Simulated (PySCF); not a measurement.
C2H11GeNSi.
SMILES with atom numbers: `[CH3:1][NH:2][SiH2:3][CH2:4][GeH3:5]` (hydrogens: H6, H7, H8 on C1; H9 on N2; H10, H11 on Si3; H12, H13 on C4; H14, H15, H16 on Ge5)

Level: PBE0/pcSseg-1 and CAM-B3LYP/def2-SVPD in PySCF, non-relativistic, on one gas-phase PBE0-D3(BJ)/def2-SVP geometry that isn't relaxed in the solvent. The solvent is an IEF-PCM continuum (cavity from Bondi-type radii × 1.2). The model holds no explicit solvent molecules, cavitation or dispersion. Spin–orbit coupling is left out although an atom past zinc is present.

Gas phase at PBE0/pcSseg-1: HOMO -6.64 eV, LUMO 0.71 eV, dipole 0.60 D.

Q: What does the continuum do to the energy, the frontier levels and the dipole at PBE0/pcSseg-1 in tetrahydrofuran and acetonitrile?

A: 
```tsv
solvent	ε	E(solvent) − E(gas) (kcal/mol)	polarisation term (kcal/mol)	distortion of the solute (kcal/mol)	HOMO (eV)	LUMO (eV)	dipole (D)
tetrahydrofuran	7.426	-1.81	-1.94	0.13	-6.59	0.83	0.75
acetonitrile	35.69	-2.20	-2.41	0.21	-6.59	0.85	0.79
```

The polarisation term is half the interaction of the solute with the surface charges that it induces; the rest is the cost of distorting the solute's density. The sum is the electrostatic part of solvation alone. From tetrahydrofuran to acetonitrile the lowering changes by a factor 1.22, Onsager's factor (ε − 1)/(2ε + 1) by 1.18 and ε itself by 4.8.

Q: Which Hirshfeld charges (PBE0/pcSseg-1) respond most in acetonitrile (means over atoms taken as equivalent)?

A: 
```
   atoms                    environment  gas (e)  solvent (e)  change
      H9                   N–H hydrogen   +0.104       +0.111  +0.007
 H10/H11                  Si–H hydrogen   -0.096       -0.102  -0.006
 H12/H13             methylene hydrogen   +0.043       +0.047  +0.004
      N2         silicon-bound nitrogen   -0.246       -0.250  -0.004
     Si3                   SiH2 silicon   +0.350       +0.347  -0.003
H6/H7/H8                methyl hydrogen   +0.039       +0.041  +0.002
      C1                N-methyl carbon   -0.066       -0.067  -0.001
     Ge5  germanium bonded to C and 3 H   +0.304       +0.306  +0.002
```

Q: Which Mayer bond orders change most in acetonitrile?

A: 
```tsv
bond	length (Å)	gas	solvent	change
N2–Si3	1.732	0.999	1.015	+0.016
Si3–C4	1.875	0.896	0.907	+0.011
Si3–H11	1.506	0.895	0.887	-0.008
N2–H9	1.015	0.922	0.915	-0.007
C1–N2	1.442	0.975	0.969	-0.006
C4–H13	1.103	0.926	0.920	-0.006
C4–H12	1.102	0.922	0.918	-0.004
C4–Ge5	1.957	0.963	0.966	+0.003
```

Gas phase at CAM-B3LYP/def2-SVPD: HOMO -8.09 eV, LUMO 0.90 eV, dipole 0.52 D.

Q: What does the continuum do to the energy, the frontier levels and the dipole at CAM-B3LYP/def2-SVPD in acetonitrile?

A: 
```csv
solvent,ε,E(solvent) − E(gas) (kcal/mol),polarisation term (kcal/mol),distortion of the solute (kcal/mol),HOMO (eV),LUMO (eV),dipole (D)
acetonitrile,35.69,-2.11,-2.36,0.25,-8.01,1.05,0.71
```

Q: How does the static polarisability (CAM-B3LYP/def2-SVPD, frozen core, with the continuum's full static response) change?

A: 
```csv
medium,isotropic (au),principal values (au),⟨r²⟩ of the electrons (bohr²)
gas,92.4,"80.7, 88.4, 108.0",1317.1
acetonitrile,125.4,"116.4, 122.0, 137.7",1317.2
```

The isotropic value in acetonitrile is 1.36 times the gas-phase one; no cavity-field correction is applied. ⟨r²⟩ is taken about the centre of nuclear charge.

Shape of the structure used: `[CH3:1][NH:2][SiH2:3][CH2:4][GeH3:5]`: C1–N2–Si3–C4 172°, N2–Si3–C4–Ge5 58°.

Wall-clock times with 16 atoms in the input: PBE0/pcSseg-1 NMR shielding (3 runs), 23 to 25 s each; TDDFT CAM-B3LYP/def2-SVPD (2 runs), 43 to 94 s each. They ran on one thread of Arm Neoverse V2. Each time covers all that its run computed. The hosts were shared with other jobs, which can slow a run.
